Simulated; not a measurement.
`CO[SiH](C)Cl` + HCl → `CO[SiH](Cl)Cl` + CH₄ at 298.15 K and 1 bar (ligand exchange at the Si–C bond).

Calculated with an electronic-structure code (gas phase, PBE0-D4/def2-TZVP geometries, no zero-point term in ΔE). CBS: MP2 limit from def2 TZ/QZ plus the TZ coupled-cluster correction, frozen cores. This one scheme is used for every species. Each species was taken in one conformer, which may not be the lowest.

| species | CCSD(T)/CBS energy (Eh) | H − E (kJ/mol) | S (J/(mol·K)) |
| --- | --- | --- | --- |
| `CO[SiH](C)Cl` | -904.45266 | 259.8 | 366.4 |
| HCl | -460.38127 | 26.6 | 186.8 |
| `CO[SiH](Cl)Cl` | -1324.41131 | 166.5 | 360.8 |
| CH₄ | -40.46206 | 127.4 | 186.2 |

H − E and S are ideal-gas, rigid-rotor, harmonic terms from PBE0-D4/def2-TZVP, for one conformer and one mirror image of each species. 1 Eh = 2625.50 kJ/mol, R = 8.31446 J/(mol·K).

**Question.** By hand: ΔE, ΔH, ΔS and ΔG.

**Answer.** ΔE = (-1324.41131) + (-40.46206) − (-904.45266) − (-460.38127) = -0.03944 Eh = -103.5 kJ/mol. Δ(H − E) = 166.5 + 127.4 − 259.8 − 26.6 = 7.5, so ΔH = -96.0 kJ/mol. ΔS = 360.8 + 186.2 − 366.4 − 186.8 = -6.2 J/(mol·K). ΔG = -96.0 − 298.15 × (-6.2)/1000 = -94.2 kJ/mol.

**Question.** By hand: the equilibrium constant, and the temperature at which ΔG would vanish if ΔH and ΔS stayed fixed.

**Answer.** log₁₀ K = −ΔG/(RT ln 10) = 16.5. ΔG = 0 at ΔH/ΔS = 15484 K, far beyond where these terms or the molecules hold.

The number of gas molecules stays the same, so ΔS is small and ΔH decides. A doubt of 5 kJ/mol in ΔE shifts log₁₀ K by 0.9 here. Other conformers and mirror images would add mixing entropy, several J/(mol·K) or more a flexible species. These are equilibria of isolated gas molecules and say nothing of rates. Largest T1 diagnostic: 0.010 (customary marks: 0.02 for closed shells, 0.045 for open ones).

Wall times of runs on species here (2 to 12 atoms): PBE0-D4/def2-TZVP relaxation (4 runs), 0.65 to 27 s each; PBE0-D4/def2-TZVP vibrational analysis (4 runs), 1.5 s to 2.3 min each. They ran on 2 to 4 threads of Arm Neoverse V1 (where recorded). Some hosts were shared, so the times are rough. The program was a development build.
